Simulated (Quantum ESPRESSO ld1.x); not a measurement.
Species: At I. Configuration: [Xe] 4f14 5d9.75 6s2 6p5 7p0.25 (fractional occupations, a model configuration). Method: scalar-relativistic Kohn-Sham, LDA (Slater exchange, Perdew-Zunger correlation), spin-polarised, spherical densities, point nucleus; open shells are filled with parallel spins first; computed with ld1.x of Quantum ESPRESSO 7.5.

Unscreened Slater integrals over Kohn-Sham orbitals (eV). They are taken over the spin-up orbitals. Empty in this configuration: 7s.

integral      value
F0(7p,7p)    2.0397
F2(7p,7p)    1.0791
F0(7p,6p)    2.6506
F2(7p,6p)   0.31183
G0(7p,6p)  0.046945
G2(7p,6p)  0.059761
F0(7p,6s)    2.6716
G1(7p,6s)  0.082437
F0(7p,5d)    2.6961
F2(7p,5d)   0.11109
G1(7p,5d)  0.023469
G3(7p,5d)  0.021755
F0(7p,7s)    2.4740
G1(7p,7s)   0.99040
F0(6p,6p)    9.6413
F2(6p,6p)    5.1689
F0(6p,6s)    10.814
G1(6p,6s)    6.5058
F0(6p,5d)    12.009
F2(6p,5d)    3.6643
G1(6p,5d)    1.2541
G3(6p,5d)    1.1037
F0(6p,7s)    4.8133
G1(6p,7s)   0.47695
F0(6s,6s)    12.718
F0(6s,5d)    15.102
G2(6s,5d)    2.9069
F0(6s,7s)    4.9240
G0(6s,7s)   0.15934
F0(5d,5d)    21.920
F2(5d,5d)    11.535
F4(5d,5d)    7.7625
F0(5d,7s)    5.0641
G2(5d,7s)   0.13938
F0(7s,7s)    3.7669

Derived for the open shells (J is the average intra-shell exchange parameter used in DFT+U). 5d: Racah B = F2/49 - 5 F4/441 = 0.1474 eV, C = 35 F4/441 = 0.6161 eV, C/B = 4.18, F4/F2 = 0.673, J = (F2 + F4)/14 = 1.378 eV. 6p: J = F2/5 = 1.034 eV. 7p: J = F2/5 = 0.2158 eV.

Cost: the run behind this took 1.1 s (wall time) on one thread (processor not recorded).
